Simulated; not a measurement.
Reaction (formal exchange of groups at a B–O bond): `C=NB(O)F` + `C#COC(C)F` → `C=NB(F)F` + `C#COC(C)O`

Program: an electronic-structure code. Geometries: PBE0-D4/def2-TZVP. ΔE: electronic, gas phase. CBS: MP2 limit from def2 TZ/QZ plus the TZ coupled-cluster correction, frozen cores. DFT in def2-TZVPP. B3LYP here is the variant with VWN-RPA as its local correlation; programs differ in this. Each species was taken in one conformer, which may not be the lowest.

```json
{"level": "PBE-D4", "ΔE (kcal/mol)": "-5.7", "difference from CCSD(T)/CBS": "0.1"}
{"level": "r2SCAN-D4", "ΔE (kcal/mol)": "-5.5", "difference from CCSD(T)/CBS": "0.3"}
{"level": "B3LYP-D4", "ΔE (kcal/mol)": "-5.8", "difference from CCSD(T)/CBS": "0.0"}
{"level": "B2PLYP", "ΔE (kcal/mol)": "-5.9", "difference from CCSD(T)/CBS": "-0.1"}
{"level": "PBE", "ΔE (kcal/mol)": "-5.7", "difference from CCSD(T)/CBS": "0.1"}
{"level": "r2SCAN", "ΔE (kcal/mol)": "-5.5", "difference from CCSD(T)/CBS": "0.3"}
{"level": "PBE0", "ΔE (kcal/mol)": "-5.6", "difference from CCSD(T)/CBS": "0.2"}
{"level": "HF/def2-TZVPP", "ΔE (kcal/mol)": "-5.3", "difference from CCSD(T)/CBS": "0.5"}
{"level": "SCS-MP2/def2-TZVPP", "ΔE (kcal/mol)": "-6.1", "difference from CCSD(T)/CBS": "-0.3"}
{"level": "CCSD/def2-TZVPP", "ΔE (kcal/mol)": "-5.9", "difference from CCSD(T)/CBS": "-0.1"}
{"level": "CCSD(T)/def2-TZVPP", "ΔE (kcal/mol)": "-6.0", "difference from CCSD(T)/CBS": "-0.2"}
{"level": "HF/def2-QZVPP", "ΔE (kcal/mol)": "-5.3", "difference from CCSD(T)/CBS": "0.5"}
{"level": "MP2/def2-QZVPP", "ΔE (kcal/mol)": "-6.3", "difference from CCSD(T)/CBS": "-0.5"}
{"level": "SCS-MP2/def2-QZVPP", "ΔE (kcal/mol)": "-6.0", "difference from CCSD(T)/CBS": "-0.2"}
{"level": "HF/CBS(def2)", "ΔE (kcal/mol)": "-5.3", "difference from CCSD(T)/CBS": "0.5"}
{"level": "MP2/CBS(def2)", "ΔE (kcal/mol)": "-6.2", "difference from CCSD(T)/CBS": "-0.4"}
{"level": "CCSD(T)/CBS", "ΔE (kcal/mol)": "-5.8", "difference from CCSD(T)/CBS": "0"}
```

Largest T1 diagnostic among the species: 0.013.

CCSD(T)/CBS has its own doubt, a few kJ/mol and more with outer-core shells, so smaller differences from it don't rank the levels.

Wall-clock times of runs on species here (7 to 12 atoms): PBE-D4/def2-TZVPP single point (4 runs), 1.9 to 2.7 s each; PBE0-D4/def2-TZVPP single point (4 runs), 2.1 to 3 s each; r2SCAN-D4/def2-TZVPP single point (4 runs), 3.7 to 4.9 s each; MP2/def2-QZVPP single point (4 runs), 14 to 31 s each; PBE0-D4/def2-TZVP vibrational analysis (3 runs), 74 s to 6.3 min each; CCSD(T)/def2-TZVPP single point (4 runs), 71 s to 4.5 min each. They ran on 2 to 4 threads of Arm Neoverse V1 or Arm Neoverse V2 (where recorded). Some hosts were shared with other jobs. The program was a development build.
